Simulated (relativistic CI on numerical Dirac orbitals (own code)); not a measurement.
**Inner-shell lines of Dy⁵¹⁺**

Calculated at this level of theory: Dirac-Coulomb-Breit CI, separate exchange-only KLI orbitals for each configuration, QED by a radiative potential, unscaled Slater integrals (own radial code, finite nucleus).

Configurations in the expansion (outside the closed core 1s2 2p6): 2s²3s²3p³, 2s3s²3p⁴, 2s3s²3p³4p, 2s3s3p⁴4p, 2s²3s3p⁴, 2s3s3p⁵. Levels of other configurations are missing.

The table holds the strongest lines. The upper levels have an inner-shell vacancy. Auger decay, open to those above the ionisation limit, is not computed, and radiative decays to configurations outside the model are missing too. Absolute energies can be off by a few tenths of a per cent, so close lines can change order. LS names give the leading component, which can be well under half, for lower levels too. Brackets number the levels in order of energy.

| λ (Å) | Upper | Lower | A (s⁻¹) | gA (s⁻¹) |
| --- | --- | --- | --- | --- |
| 1.6093 | 2s3s²3p⁴ ⁴P5/2 [14] | 2s²3s²3p³ ²D°5/2 [3] | 1.36e+14 | 8.13e+14 |
| 1.60809 | 2s3s²3p⁴ ²D5/2 [19] | 2s²3s²3p³ ²P°3/2 [8] | 2.07e+14 | 1.24e+15 |
| 1.60788 | 2s3s²3p⁴ ²S1/2 [16] | 2s²3s²3p³ ²P°1/2 [4] | 3.13e+14 | 6.27e+14 |
| 1.60786 | 2s3s²3p⁴ ²P3/2 [15] | 2s²3s²3p³ ²D°5/2 [3] | 2.65e+14 | 1.06e+15 |
| 1.60699 | 2s3s²3p⁴ ⁴P5/2 [14] | 2s²3s²3p³ ⁴S°3/2 [2] | 1.64e+14 | 9.86e+14 |
| 1.56962 | 2s3s3p⁵ ²P°3/2 [22] | 2s²3s3p⁴ ²S1/2 [6] | 1.58e+14 | 6.31e+14 |
| 1.56888 | 2s3s²3p⁴ ²P1/2 [18] | 2s²3s²3p³ ²P°1/2 [4] | 1.66e+14 | 3.32e+14 |
| 1.56754 | 2s3s²3p⁴ ⁴P5/2 [14] | 2s²3s²3p³ ²P°3/2 [1] | 8.79e+13 | 5.28e+14 |
| 1.5673 | 2s3s²3p⁴ ²D3/2 [20] | 2s²3s²3p³ ²P°1/2 [4] | 1.55e+14 | 6.21e+14 |
| 1.56617 | 2s3s²3p⁴ ²P3/2 [15] | 2s²3s²3p³ ²P°3/2 [1] | 4.61e+14 | 1.84e+15 |
| 1.56605 | 2s3s3p⁵ ⁴P°5/2 [21] | 2s²3s3p⁴ ⁴P5/2 [5] | 2.50e+14 | 1.50e+15 |
| 1.56525 | 2s3s²3p⁴ ²D5/2 [19] | 2s²3s²3p³ ²D°5/2 [3] | 2.36e+14 | 1.42e+15 |
| 1.56501 | 2s3s²3p⁴ ⁴P3/2 [17] | 2s²3s²3p³ ⁴S°3/2 [2] | 2.06e+14 | 8.24e+14 |
| 1.56445 | 2s3s²3p⁴ ²D3/2 [20] | 2s²3s²3p³ ²D°5/2 [3] | 3.28e+14 | 1.31e+15 |
| 1.56415 | 2s3s3p⁵ ²P°3/2 [27] | 2s²3s3p⁴ ²D5/2 [10] | 3.58e+14 | 1.43e+15 |
| 1.56384 | 2s3s²3p⁴ ²P1/2 [18] | 2s²3s²3p³ ⁴S°3/2 [2] | 3.81e+14 | 7.62e+14 |
| 1.56335 | 2s3s²3p⁴ ²S1/2 [16] | 2s²3s²3p³ ²P°3/2 [1] | 2.40e+14 | 4.80e+14 |
| 1.5629 | 2s3s3p⁵ ²P°3/2 [22] | 2s²3s3p⁴ ⁴P5/2 [5] | 3.28e+14 | 1.31e+15 |
| 1.24495 | 2s3s3p⁴4p ⁴D°7/2 [71] | 2s²3s3p⁴ ⁴P5/2 [5] | 7.06e+13 | 5.65e+14 |
| 1.24329 | 2s3s²3p³4p ²D5/2 [30] | 2s²3s²3p³ ²P°3/2 [1] | 7.53e+13 | 4.52e+14 |
| 1.24275 | 2s3s²3p³4p ²F7/2 [44] | 2s²3s²3p³ ²D°5/2 [3] | 7.61e+13 | 6.09e+14 |
| 1.24252 | 2s3s²3p³4p ⁴D3/2 [48] | 2s²3s²3p³ ²P°1/2 [4] | 7.73e+13 | 3.09e+14 |
| 1.2425 | 2s3s²3p³4p ⁴P5/2 [41] | 2s²3s²3p³ ⁴S°3/2 [2] | 6.18e+13 | 3.71e+14 |
| 1.23503 | 2s3s3p⁴4p ⁴D°7/2 [82] | 2s²3s3p⁴ ⁴P5/2 [5] | 4.43e+13 | 3.54e+14 |
| 1.23418 | 2s3s3p⁴4p ⁴S°3/2 [83] | 2s²3s3p⁴ ⁴P5/2 [5] | 8.94e+13 | 3.57e+14 |
| 1.23399 | 2s3s3p⁴4p ²P°3/2 [94] | 2s²3s3p⁴ ²S1/2 [6] | 8.64e+13 | 3.46e+14 |
| 1.23358 | 2s3s3p⁴4p ⁴P°5/2 [84] | 2s²3s3p⁴ ⁴P5/2 [5] | 1.21e+14 | 7.28e+14 |
| 1.23277 | 2s3s3p⁴4p ⁴D°7/2 [85] | 2s²3s3p⁴ ⁴P5/2 [5] | 7.89e+13 | 6.31e+14 |
| 1.23253 | 2s3s²3p³4p ²D5/2 [36] | 2s²3s²3p³ ²P°3/2 [1] | 1.35e+14 | 8.12e+14 |
| 1.23202 | 2s3s²3p³4p ²D5/2 [60] | 2s²3s²3p³ ²D°5/2 [3] | 1.05e+14 | 6.29e+14 |
| 1.23192 | 2s3s²3p³4p ⁴P3/2 [54] | 2s²3s²3p³ ⁴S°3/2 [2] | 1.17e+14 | 4.66e+14 |
| 1.23186 | 2s3s²3p³4p ²F7/2 [61] | 2s²3s²3p³ ²D°5/2 [3] | 9.81e+13 | 7.85e+14 |
| 1.23184 | 2s3s²3p³4p ⁴P5/2 [55] | 2s²3s²3p³ ⁴S°3/2 [2] | 8.84e+13 | 5.30e+14 |
| 1.23157 | 2s3s²3p³4p ²D3/2 [69] | 2s²3s²3p³ ²P°1/2 [4] | 7.50e+13 | 3.00e+14 |
| 1.23149 | 2s3s²3p³4p ²P3/2 [38] | 2s²3s²3p³ ²P°3/2 [1] | 8.42e+13 | 3.37e+14 |

Run time: the calculation behind this took 0.42 s of wall time on one thread (processor not recorded).
